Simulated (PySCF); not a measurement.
PySCF job for N-methylmethanimine (C2H5N), SMILES C=NC, CAM-B3LYP/def2-TZVPD. The structure is a stationary point at PBE0-D3(BJ)/def2-TZVP.

```python
import numpy as np
from pyscf import gto, scf, dft, lo
from pyscf.data import radii
from pyscf.prop.polarizability import rks as pol

mol = gto.M(
    atom='''
    C     0.13353325    1.13804726   -0.00000000
    N    -0.53184612   -0.13780406    0.00000000
    C     0.18042638   -1.17341524    0.00000000
    H    -0.18656358    1.70669445   -0.87706442
    H    -0.18656358    1.70669445    0.87706443
    H     1.23094306    1.06424499   -0.00000000
    H     1.27999684   -1.14879115    0.00000000
    H    -0.29864768   -2.15200642   -0.00000000
    ''',
    basis='def2-TZVPD',
    charge=0,
    spin=0,
    symmetry=True,
    max_memory=1600,
    verbose=4,
)
mf = dft.RKS(mol, xc='cam-b3lyp').density_fit(auxbasis='def2-universal-jkfit')
mf.grids.level = 3
mf.conv_tol = 1e-10
mf.max_cycle = 100
mf.kernel()
mf.analyze()

dm = mf.make_rdm1()
dma, dmb = (dm[0], dm[1]) if dm.ndim == 3 else (dm / 2, dm / 2)
S, Zs, sl = mol.intor('int1e_ovlp'), mol.atom_charges(), mol.aoslice_by_atom()[:, 2:]
def atom_sum(d, blocks=sl):
    return np.array([d[p0:p1].sum() for p0, p1 in blocks])
pop = {'Mulliken': (atom_sum(np.diag(dma @ S)), atom_sum(np.diag(dmb @ S)))}
for name, c in (('lowdin', lo.orth_ao(mol, 'lowdin', pre_orth_ao=None)), ('meta_lowdin', lo.orth_ao(mol, 'meta_lowdin'))):
    c = S @ c
    pop[name] = (atom_sum(np.diag(c.T @ dma @ c)), atom_sum(np.diag(c.T @ dmb @ c)))
orbo = mf.mo_coeff[:, mf.mo_occ > 0]
c = S @ lo.vec_lowdin(lo.iao.iao(mol, orbo), S)
ref = lo.iao.reference_mol(mol).aoslice_by_atom()[:, 2:]
pop['IAO'] = (atom_sum(np.diag(c.T @ dma @ c), ref), atom_sum(np.diag(c.T @ dmb @ c), ref))
for name, (a, b) in pop.items():
    print(name, 'charges', (Zs - a - b).round(4), 'spin', (a - b).round(4))
PS, RS = (dma + dmb) @ S, (dma - dmb) @ S
mayer = np.array([[(PS[a:b, c:d] * PS[c:d, a:b].T + RS[a:b, c:d] * RS[c:d, a:b].T).sum() for c, d in sl] for a, b in sl])
c = S @ lo.orth_ao(mol, 'lowdin', pre_orth_ao=None)
wa, wb = c.T @ dma @ c, c.T @ dmb @ c
wiberg = np.array([[2 * (wa[a:b, e:f]**2 + wb[a:b, e:f]**2).sum() for e, f in sl] for a, b in sl])
for i in range(mol.natm):
    for j in range(i):
        if max(mayer[i, j], wiberg[i, j]) > 0.1:
            print(f'bond order {mol.atom_symbol(j)}{j + 1}-{mol.atom_symbol(i)}{i + 1}: Mayer {mayer[i, j]:.3f}, Wiberg (Lowdin) {wiberg[i, j]:.3f}')
# multipoles about the centre of nuclear charge
Zn = np.array([gto.charge(mol.atom_pure_symbol(i)) for i in range(mol.natm)])
O = Zn @ mol.atom_coords() / Zn.sum()
R = mol.atom_coords() - O
with mol.with_common_orig(O):
    r, rr = mol.intor('int1e_r'), mol.intor('int1e_rr').reshape(3, 3, mol.nao, mol.nao)
dip = (Zs @ R - np.einsum('xij,ij->x', r, dma + dmb)) * 2.541746473
q2 = np.einsum('a,ax,ay->xy', Zs, R, R) - np.einsum('xyij,ij->xy', rr, dma + dmb)
quad = (1.5 * q2 - 0.5 * np.trace(q2) * np.eye(3)) * 1.3450342
print('dipole / D', dip.round(4), 'traceless quadrupole (Buckingham) / D A', quad.round(4))
# charges fitted to the electrostatic potential on shells of 1.4 to 2.0 van der Waals radii
rv = radii.VDW[Zn]
leb = dft.LebedevGrid.MakeAngularGrid(50)[:, :3]
pts = np.vstack([p for s in (1.4, 1.6, 1.8, 2.0) for i in range(mol.natm) for p in [mol.atom_coord(i) + s * rv[i] * leb]
                 for p in [p[(np.linalg.norm(p[:, None] - mol.atom_coords(), axis=2) >= s * rv - 1e-6).all(1)]]])
A = 1 / np.linalg.norm(pts[:, None] - mol.atom_coords(), axis=2)
V = A @ Zs - np.hstack([np.einsum('gij,ij->g', mol.intor('int1e_grids', grids=p), dma + dmb) for p in np.array_split(pts, 40)])
n = mol.natm
esp = np.linalg.solve(np.block([[A.T @ A, np.ones((n, 1))], [np.ones((1, n)), np.zeros((1, 1))]]), np.r_[A.T @ V, mol.charge])[:n]
print('ESP charges', esp.round(4))
p = pol.Polarizability(mf)
p.max_cycle_cphf = 60
try:
    alpha = p.polarizability()
except RuntimeError as err:
    print('polarisability failed:', err)
```

Output:

```
PySCF version 2.14.0

[INPUT] verbose = 4
[INPUT] num. atoms = 8
[INPUT] num. electrons = 24
[INPUT] charge = 0
[INPUT] spin (= nelec alpha-beta = 2S) = 0
[INPUT] symmetry True subgroup None
[INPUT] Mole.unit = angstrom
[INPUT] Symbol           X                Y                Z      unit          X                Y                Z       unit  Magmom
[INPUT]  1 C      0.133533250000   1.138047260000   0.000000000000 AA    0.252341271023   2.150597638212   0.000000000000 Bohr   0.0
[INPUT]  2 N     -0.531846120000  -0.137804060000   0.000000000000 AA   -1.005043507213  -0.260411932253   0.000000000000 Bohr   0.0
[INPUT]  3 C      0.180426380000  -1.173415240000   0.000000000000 AA    0.340956443847  -2.217433433991   0.000000000000 Bohr   0.0
[INPUT]  4 H     -0.186563580000   1.706694450000  -0.877064420000 AA   -0.352554071018   3.225185088815  -1.657411547401 Bohr   0.0
[INPUT]  5 H     -0.186563580000   1.706694450000   0.877064430000 AA   -0.352554071018   3.225185088815   1.657411566298 Bohr   0.0
[INPUT]  6 H      1.230943060000   1.064244990000   0.000000000000 AA    2.326145258334   2.011131560540   0.000000000000 Bohr   0.0
[INPUT]  7 H      1.279996840000  -1.148791150000   0.000000000000 AA    2.418843467909  -2.170900647824   0.000000000000 Bohr   0.0
[INPUT]  8 H     -0.298647680000  -2.152006420000   0.000000000000 AA   -0.564362322937  -4.066702752106   0.000000000000 Bohr   0.0

nuclear repulsion = 72.5158808681166
point group symmetry = Cs
symmetry origin: [1.38777878e-17 1.57477179e-09 7.87385888e-10]
symmetry axis x: [ 1.00000000e+00 -3.61550546e-10 -4.59939671e-10]
symmetry axis y: [-3.61550546e-10 -1.00000000e+00 -6.19807956e-10]
symmetry axis z: [ 4.59939671e-10 -6.19807971e-10  1.00000000e+00]
num. orbitals of irrep A' = 105
num. orbitals of irrep A" = 51
number of shells = 64
number of NR pGTOs = 211
number of NR cGTOs = 156
basis = def2-TZVPD
ecp = {}


[settings echo left out]
init E= -134.116963066012
HOMO (A') = -0.29683607325299  LUMO (A") = -0.0591789928772415  gap/eV = 6.46698
cycle= 1 E= -133.898761472081  delta_E= 0.218  |g|= 0.28  |ddm|= 2.06
HOMO (A') = -0.262559303961517  LUMO (A') = 0.035812821158455  gap/eV = 8.11912
cycle= 2 E= -133.889982615811  delta_E= 0.00878  |g|= 0.376  |ddm|= 0.812
HOMO (A') = -0.321340635908584  LUMO (A") = 0.0286322573624604  gap/eV = 9.52325
cycle= 3 E= -133.919438583335  delta_E= -0.0295  |g|= 0.0377  |ddm|= 0.298
HOMO (A') = -0.325336027155117  LUMO (A") = 0.0268656193477916  gap/eV = 9.58389
cycle= 4 E= -133.919728426937  delta_E= -0.00029  |g|= 0.013  |ddm|= 0.0446
HOMO (A') = -0.323981401575132  LUMO (A") = 0.029181658855468  gap/eV = 9.61006
cycle= 5 E= -133.919766763762  delta_E= -3.83e-05  |g|= 0.0032  |ddm|= 0.0181
HOMO (A') = -0.324512906415173  LUMO (A") = 0.0286476208257068  gap/eV = 9.60999
cycle= 6 E= -133.919769839668  delta_E= -3.08e-06  |g|= 0.000803  |ddm|= 0.00482
HOMO (A') = -0.324482476173344  LUMO (A") = 0.0287317991827754  gap/eV = 9.61145
cycle= 7 E= -133.919770050585  delta_E= -2.11e-07  |g|= 0.000222  |ddm|= 0.00209
HOMO (A') = -0.324518717284406  LUMO (A") = 0.0287243842384987  gap/eV = 9.61223
cycle= 8 E= -133.919770066376  delta_E= -1.58e-08  |g|= 3.22e-05  |ddm|= 0.000674
HOMO (A') = -0.324521000613551  LUMO (A") = 0.0287257231040817  gap/eV = 9.61233
cycle= 9 E= -133.919770066652  delta_E= -2.76e-10  |g|= 1.22e-05  |ddm|= 7.76e-05
HOMO (A') = -0.324521943419136  LUMO (A") = 0.0287249122288518  gap/eV = 9.61234
cycle= 10 E= -133.919770066688  delta_E= -3.6e-11  |g|= 2.52e-06  |ddm|= 1.87e-05
HOMO (A') = -0.324521862904106  LUMO (A") = 0.0287252715934335  gap/eV = 9.61234
Extra cycle  E= -133.919770066689  delta_E= -1.14e-12  |g|= 2.16e-06  |ddm|= 7.81e-06
converged SCF energy = -133.919770066689
**** SCF Summaries ****
Total Energy =                        -133.919770066689239
Nuclear Repulsion Energy =              72.515880868116582
One-electron Energy =                 -322.967008969428207
Two-electron Energy =                  116.531358034622372
Two-electron Coulomb Energy =          136.059228724410531
DFT Exchange-Correlation Energy =      -19.527870689788152
HOMO-LUMO gap [eV] =                     9.612344137271412
Wave-function symmetry = A'
occupancy for each irrep:     A'   A"
                              10    2
**** MO energy ****
MO #1 (A' #1), energy= -14.3920974098198 occ= 2
MO #2 (A' #2), energy= -10.2841890163052 occ= 2
MO #3 (A' #3), energy= -10.2655307987653 occ= 2
MO #4 (A' #4), energy= -1.01029654922467 occ= 2
MO #5 (A' #5), energy= -0.794200052224369 occ= 2
MO #6 (A' #6), energy= -0.659251738847992 occ= 2
MO #7 (A' #7), energy= -0.554589686390887 occ= 2
MO #8 (A' #8), energy= -0.533555692851005 occ= 2
MO #9 (A" #1), energy= -0.507411582641738 occ= 2
MO #10 (A' #9), energy= -0.446939484475436 occ= 2
MO #11 (A" #2), energy= -0.37264215236985 occ= 2
MO #12 (A' #10), energy= -0.324521862904106 occ= 2
MO #13 (A" #3), energy= 0.0287252715934335 occ= 0
[...]
MO #146 (A' #97), energy= 5.17322755833901 occ= 0
MO #147 (A" #50), energy= 5.24158019432758 occ= 0
MO #148 (A" #51), energy= 5.37871158587265 occ= 0
MO #149 (A' #98), energy= 5.4315706322067 occ= 0
MO #150 (A' #99), energy= 5.45425491875493 occ= 0
MO #151 (A' #100), energy= 5.6100358010884 occ= 0
MO #152 (A' #101), energy= 5.76552455920275 occ= 0
MO #153 (A' #102), energy= 5.91435793595407 occ= 0
MO #154 (A' #103), energy= 22.521836621409 occ= 0
MO #155 (A' #104), energy= 22.7065448715767 occ= 0
MO #156 (A' #105), energy= 32.5521622422482 occ= 0
 ** Mulliken pop on meta-lowdin orthogonal AOs  **
 ** Mulliken pop  **
pop of  0 C 1s            1.99988
pop of  0 C 2s            1.01612
pop of  0 C 3s            0.00334
pop of  0 C 4s            0.00160
pop of  0 C 5s            0.00064
pop of  0 C 6s            0.00023
pop of  0 C 2px           1.07502
pop of  0 C 2py           0.96188
pop of  0 C 2pz           1.14403
pop of  0 C 3px           0.00303
pop of  0 C 3py           0.00354
pop of  0 C 3pz           0.00169
pop of  0 C 4px           0.00024
pop of  0 C 4py           0.00076
pop of  0 C 4pz           0.00003
pop of  0 C 3dxy          0.00191
pop of  0 C 3dyz          0.00209
pop of  0 C 3dz^2         0.00128
pop of  0 C 3dxz          0.00046
pop of  0 C 3dx2-y2       0.00253
pop of  0 C 4dxy          0.00056
pop of  0 C 4dyz          0.00016
pop of  0 C 4dz^2         0.00017
pop of  0 C 4dxz          0.00021
pop of  0 C 4dx2-y2       0.00040
pop of  0 C 5dxy          0.00102
pop of  0 C 5dyz          0.00022
pop of  0 C 5dz^2         0.00032
pop of  0 C 5dxz          0.00012
pop of  0 C 5dx2-y2       0.00032
pop of  0 C 4f-3          0.00006
pop of  0 C 4f-2          0.00005
pop of  0 C 4f-1          0.00099
pop of  0 C 4f+0          0.00001
pop of  0 C 4f+1          0.00041
pop of  0 C 4f+2          0.00007
pop of  0 C 4f+3          0.00083
pop of  1 N 1s            1.99991
pop of  1 N 2s            1.38111
pop of  1 N 3s            0.00993
pop of  1 N 4s            0.00058
pop of  1 N 5s            0.00060
pop of  1 N 6s            0.00036
pop of  1 N 2px           1.60842
pop of  1 N 2py           1.11355
pop of  1 N 2pz           1.07545
pop of  1 N 3px           0.00678
pop of  1 N 3py           0.00419
pop of  1 N 3pz           0.00168
pop of  1 N 4px           0.00030
pop of  1 N 4py           0.00019
pop of  1 N 4pz           0.00011
pop of  1 N 3dxy          0.00471
pop of  1 N 3dyz          0.00064
pop of  1 N 3dz^2         0.00343
pop of  1 N 3dxz          0.00231
pop of  1 N 3dx2-y2       0.00072
pop of  1 N 4dxy          0.00049
pop of  1 N 4dyz          0.00009
pop of  1 N 4dz^2         0.00041
pop of  1 N 4dxz          0.00004
pop of  1 N 4dx2-y2       0.00047
pop of  1 N 5dxy          0.00020
pop of  1 N 5dyz          0.00003
pop of  1 N 5dz^2         0.00007
pop of  1 N 5dxz          0.00007
pop of  1 N 5dx2-y2       0.00124
pop of  1 N 4f-3          0.00016
pop of  1 N 4f-2          0.00001
pop of  1 N 4f-1          0.00022
pop of  1 N 4f+0          0.00009
pop of  1 N 4f+1          0.00018
pop of  1 N 4f+2          0.00004
pop of  1 N 4f+3          0.00085
pop of  2 C 1s            1.99989
pop of  2 C 2s            1.01322
pop of  2 C 3s            0.00516
pop of  2 C 4s            0.00140
pop of  2 C 5s            0.00050
pop of  2 C 6s            0.00016
pop of  2 C 2px           1.06860
pop of  2 C 2py           1.03844
pop of  2 C 2pz           0.92504
pop of  2 C 3px           0.00662
pop of  2 C 3py           0.00530
pop of  2 C 3pz           0.00116
pop of  2 C 4px           0.00045
pop of  2 C 4py           0.00149
pop of  2 C 4pz           0.00031
pop of  2 C 3dxy          0.00263
pop of  2 C 3dyz          0.00179
pop of  2 C 3dz^2         0.00193
pop of  2 C 3dxz          0.00047
pop of  2 C 3dx2-y2       0.00336
pop of  2 C 4dxy          0.00035
pop of  2 C 4dyz          0.00012
pop of  2 C 4dz^2         0.00009
pop of  2 C 4dxz          0.00004
pop of  2 C 4dx2-y2       0.00038
pop of  2 C 5dxy          0.00105
pop of  2 C 5dyz          0.00021
pop of  2 C 5dz^2         0.00030
pop of  2 C 5dxz          0.00001
pop of  2 C 5dx2-y2       0.00092
pop of  2 C 4f-3          0.00021
pop of  2 C 4f-2          0.00001
pop of  2 C 4f-1          0.00057
pop of  2 C 4f+0          0.00027
pop of  2 C 4f+1          0.00042
pop of  2 C 4f+2          0.00002
pop of  2 C 4f+3          0.00119
pop of  3 H 1s            0.86498
pop of  3 H 2s            0.00412
pop of  3 H 3s            0.00243
pop of  3 H 2px           0.00033
pop of  3 H 2py           0.00069
pop of  3 H 2pz           0.00064
pop of  3 H 3px           0.00071
pop of  3 H 3py           0.00108
pop of  3 H 3pz           0.00023
pop of  4 H 1s            0.86498
pop of  4 H 2s            0.00412
pop of  4 H 3s            0.00243
pop of  4 H 2px           0.00033
pop of  4 H 2py           0.00069
pop of  4 H 2pz           0.00064
pop of  4 H 3px           0.00071
pop of  4 H 3py           0.00108
pop of  4 H 3pz           0.00023
pop of  5 H 1s            0.90812
pop of  5 H 2s            0.00337
pop of  5 H 3s            0.00218
pop of  5 H 2px           0.00093
pop of  5 H 2py           0.00034
pop of  5 H 2pz           0.00007
pop of  5 H 3px           0.00019
pop of  5 H 3py           0.00092
pop of  5 H 3pz           0.00046
pop of  6 H 1s            0.90983
pop of  6 H 2s            0.00412
pop of  6 H 3s            0.00254
pop of  6 H 2px           0.00110
pop of  6 H 2py           0.00063
pop of  6 H 2pz           0.00027
pop of  6 H 3px           0.00034
pop of  6 H 3py           0.00105
pop of  6 H 3pz           0.00023
pop of  7 H 1s            0.86923
pop of  7 H 2s            0.00536
pop of  7 H 3s            0.00276
pop of  7 H 2px           0.00115
pop of  7 H 2py           0.00111
pop of  7 H 2pz           0.00027
pop of  7 H 3px           0.00104
pop of  7 H 3py           0.00179
pop of  7 H 3pz           0.00020
 [note: PySCF takes these on meta-Lowdin orbitals]
 ** Mulliken atomic charges  **
charge of    0C =     -0.22620
charge of    1N =     -0.21965
charge of    2C =     -0.08409
charge of    3H =      0.12479
charge of    4H =      0.12479
charge of    5H =      0.08341
charge of    6H =      0.07988
charge of    7H =      0.11708
Dipole moment(X, Y, Z, Debye):  1.58233, -0.03457,  0.00000
Mulliken charges [-0.6678 -0.3329 -0.2748  0.2431  0.2431  0.3084  0.2211  0.2598] spin [0. 0. 0. 0. 0. 0. 0. 0.]
lowdin charges [-0.1722 -0.0977 -0.0912  0.0769  0.0769  0.0704  0.0725  0.0643] spin [0. 0. 0. 0. 0. 0. 0. 0.]
meta_lowdin charges [-0.2262 -0.2197 -0.0841  0.1248  0.1248  0.0834  0.0799  0.1171] spin [0. 0. 0. 0. 0. 0. 0. 0.]
IAO charges [-0.2976 -0.257  -0.1193  0.1565  0.1565  0.1089  0.1021  0.15  ] spin [0. 0. 0. 0. 0. 0. 0. 0.]
bond order C1-N2: Mayer 0.641, Wiberg (Lowdin) 1.624
bond order C1-C3: Mayer -0.024, Wiberg (Lowdin) 0.484
bond order N2-C3: Mayer 1.688, Wiberg (Lowdin) 2.458
bond order C1-H4: Mayer 0.969, Wiberg (Lowdin) 0.868
bond order N2-H4: Mayer 0.020, Wiberg (Lowdin) 0.175
bond order C1-H5: Mayer 0.969, Wiberg (Lowdin) 0.868
bond order N2-H5: Mayer 0.020, Wiberg (Lowdin) 0.175
bond order H4-H5: Mayer -0.001, Wiberg (Lowdin) 0.114
bond order C1-H6: Mayer 0.904, Wiberg (Lowdin) 0.849
bond order N2-H6: Mayer -0.032, Wiberg (Lowdin) 0.162
bond order H4-H6: Mayer 0.030, Wiberg (Lowdin) 0.109
bond order H5-H6: Mayer 0.030, Wiberg (Lowdin) 0.109
bond order N2-H7: Mayer 0.014, Wiberg (Lowdin) 0.226
bond order C3-H7: Mayer 0.920, Wiberg (Lowdin) 0.851
bond order N2-H8: Mayer -0.024, Wiberg (Lowdin) 0.247
bond order C3-H8: Mayer 0.910, Wiberg (Lowdin) 0.892
bond order H7-H8: Mayer 0.005, Wiberg (Lowdin) 0.121
dipole / D [ 1.5823 -0.0346  0.    ] traceless quadrupole (Buckingham) / D A [[-3.0638 -0.915  -0.    ]
 [-0.915   4.0872  0.    ]
 [-0.      0.     -1.0234]]
ESP charges [ 0.0081 -0.4517  0.1647  0.0764  0.0764  0.0272  0.0522  0.0468]
Isotropic polarizability 35.8373311668
Polarizability anisotropy 15.9182762985
```

The calculation finished and met its thresholds. Polarizabilities are in bohr³. The anisotropy PySCF prints uses only the diagonal elements of the tensor; in this frame the xy element is −2.30 bohr³, so the full anisotropy is somewhat larger. Mulliken and Löwdin charges and the Mayer and Wiberg (Löwdin) bond orders depend strongly on the basis and are distorted by diffuse functions: the C1–N2 single bond comes out as 0.641 in one scheme and 1.624 in the other.
